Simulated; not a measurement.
Question: Valence configurations of Hs I (all share [Rn]). Method: scalar-relativistic Kohn-Sham, LDA (Slater exchange, Perdew-Wang correlation), spin-polarised, spherical densities, point nucleus; open shells are filled with parallel spins first (spin-orbit coupling, left out, can overturn this in heavy ions); computed with a radial shooting solver on a logarithmic mesh with Libxc functionals. Order these by energy: 5f12 6d8 7s2; 5f12 6d6 7s2 7p2; 5f14 6d7 7s1; 5f13 6d5 7s2 7p2; 5f13 6d7 7s2; 5f12 6d6.5 7s1.5 7p2; 5f14 6d6.5 7s1.5; 5f13 6d7 7s1 7p1; 5f14 6d6 7s2; 5f14 6d4 7s2 7p2.

Answer: From the lowest, in eV above it: 5f14 6d6 7s2 0.000; 5f14 6d6.5 7s1.5 1.463; 5f14 6d7 7s1 2.964; 5f14 6d4 7s2 7p2 10.368; 5f13 6d7 7s2 40.610; 5f13 6d7 7s1 7p1 46.736; 5f13 6d5 7s2 7p2 50.738; 5f12 6d8 7s2 85.678; 5f12 6d6.5 7s1.5 7p2 98.376; 5f12 6d6 7s2 7p2 98.446. NIST lists [Rn] 5f14 6d6 7s2 as the ground configuration; this level of theory agrees among the configurations tried. The energies are those of spherical high-spin densities, not of single terms.

Timing: 10 timed runs behind this took 0.42 to 0.46 s of wall time each (median 0.44 s), on one thread (processor not recorded).
